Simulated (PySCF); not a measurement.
NMR data simulated for an unnamed compound:

1H NMR (300 MHz, computed): δ 4.02 (m, 1H), 3.81 (m, 1H), 3.71 (m, 1H), 3.64 (m, 1H), 3.43 (m, 1H), 3.11 (m, 1H), 0.98 (d, 3H).

13C{1H} NMR (computed): δ 109.1 (C), 74.6 (CH2), 73.3 (CH), 72.2 (CH2), 65.3 (CH), 17.4 (CH3).

Level of theory: structure optimised with PBE0-D3(BJ)/def2-SVP, shielding tensors at KT2/pcSseg-1 (GIAO), in PySCF (no relativistic terms, one computed conformer, averaged over atoms made equivalent by symmetry, fast rotation or ring inversion, isolated molecule).

Chemical shifts δ = σref − σ; 1H (σref 31.18), 13C (σref 183.22) vs TMS, all at this level.

**Question.** Which of these does the molecule contain: a nitrile, a benzene ring, a vinyl group CH=CH2, a Si–H bond?

**Answer.** 
- A nitrile: yes (δC 109.1).
- A benzene ring: no.
- A vinyl group CH=CH2: no.
- A Si–H bond: no.

The data belong to SMILES C[C@@H]1CO[C@@H](C#N)CO1, C6H9NO2; they needn't prove each group on their own.

Carbon signals by region: 1 in the sp2 and nitrile region (100–160 ppm), 4 at 50–100 ppm, 1 below 50 ppm.

Shifts are as computed. Against solution values, carbons near 30 ppm lie about +2 ppm off and those near 130 ppm about -5 ppm. Of 1211 compounds with measured shifts, 218 miss one by over three times the rms of a fit or turn the order of signals round; such compounds aren't used in these exercises. Multiplicities follow the n + 1 count of equivalent neighbours, as no J values were calculated; m marks all less simple cases, F and P coupling included.

The KT2/pcSseg-1 NMR shielding run behind this (18 atoms in its input) needed 45 s on one thread (processor not recorded).
